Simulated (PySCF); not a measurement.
## C₆ coefficients of unlike pairs at r2SCANh

Calculated with PySCF 2.14 from the dipole response of each species, C₆(A,B) = (3/π) ∫ α_A(iu) α_B(iu) du, in atomic units, from isotropic polarisabilities. For ions this is the dispersion term alone; charge-induced terms of lower order in 1/R come first.

```
species   configuration                                                                               basis      relativity  α (bohr³)  C₆ (like pair)
   Ni³⁺   [Ar] 3d7 (4F)    aug-cc-pVTZ with one added diffuse shell each of s, p, d, f, g type (9s8p6d4f3g)            none      1.664           3.967
   Ga³⁺  [Ar] 3d10 (1S)                                             aug-cc-pVTZ-PP with ECP10MDF (6s5p4d2f)  core potential     0.9898           1.087
     Rn       [Rn] (1S)  aug-cc-pwCVTZ-DK3 with one added diffuse shell each of s, d, f type (12s10p9d6f1g)   spin-free X2C      34.19           433.4
```

Task: Estimate C₆ for Rn with Ni³⁺.

Result: The integral gives 34.75. The combination rule 2 C_A C_B / (C_A α_B/α_A + C_B α_A/α_B) gives 33.51 and the geometric mean 41.46.

No spin-orbit coupling is included.

The other pairs:

| pair | C₆ |
| --- | --- |
| Ga³⁺, Ni³⁺ | 2.044 |
| Rn, Ga³⁺ | 19.46 |
